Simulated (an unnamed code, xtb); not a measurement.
A geometry optimisation of CH3ClMgO with r2SCAN-D4/def2-SVP

The starting geometry of this gas-phase singlet is a given trial structure with two atoms exchanged.

```yaml
atoms:
  - { symbol: C, position_ang: [-2.5296, -2.7062, -0.7090] }
  - { symbol: Cl, position_ang: [0.6795, 0.8400, 0.1536] }
  - { symbol: Mg, position_ang: [-0.7048, -1.4803, -0.1011] }
  - { symbol: O, position_ang: [0.9517, -0.4418, 0.4325] }
  - { symbol: H, position_ang: [0.4098, 0.9745, -0.9583] }
  - { symbol: H, position_ang: [-0.2589, 1.2027, 0.7304] }
  - { symbol: H, position_ang: [1.5136, 1.5432, 0.4062] }
```

Guess where an optimisation with r2SCAN-D4/def2-SVP ends from this start.

It ends as a structure with Cl2 bridging C1 and Mg3, given below by its coordinates. Distances that change by over a tenth: Mg3–O4 (2.03 → 1.77 Å). Contacts that open: Cl2–O4 (1.34 → 4.12 Å), Cl2–H5 (1.15 → 2.43 Å), Cl2–H6 (1.16 → 2.43 Å), Cl2–H7 (1.12 → 4.85 Å). Contacts that close: C1–Cl2 (4.86 → 1.92 Å), C1–H5 (4.72 → 1.10 Å), C1–H6 (4.74 → 1.10 Å), O4–H7 (2.06 → 0.95 Å).

The energy falls by 28.22 eV over 52 steps:

| step | E − E(last) (eV) |
| --- | --- |
| 1 | 28.219 |
| 7 | 16.995 |
| 12 | 14.738 |
| 18 | 10.607 |
| 24 | 6.593 |
| 29 | 4.597 |
| 35 | 2.047 |
| 41 | 1.303 |
| 46 | 0.130 |
| 52 | 0.000 |

Final geometry (Å):

```csv
atom,x (Å),y (Å),z (Å)
C,-1.1859,0.0404,-0.7502
Cl,-0.1566,1.5942,-1.2171
Mg,0.4936,-0.2549,0.4531
O,1.7901,-0.7438,1.5607
H,-1.3592,-0.4539,-1.7176
H,-2.1419,0.4592,-0.4026
H,2.6212,-0.7090,2.0280
```

From the same start GFN2-xTB ends elsewhere, differing in C1–Cl2 (3.47 against 1.92 Å here), C1–O4 (1.41 against 3.85 Å here), Mg3–O4 (2.74 against 1.77 Å here).

From so rough a start the end depends on the optimiser's path, so another program may land elsewhere. The end wasn't checked by frequencies. Run with the unnamed code, 120 s on 2 threads of Arm Neoverse V2, on a shared host.
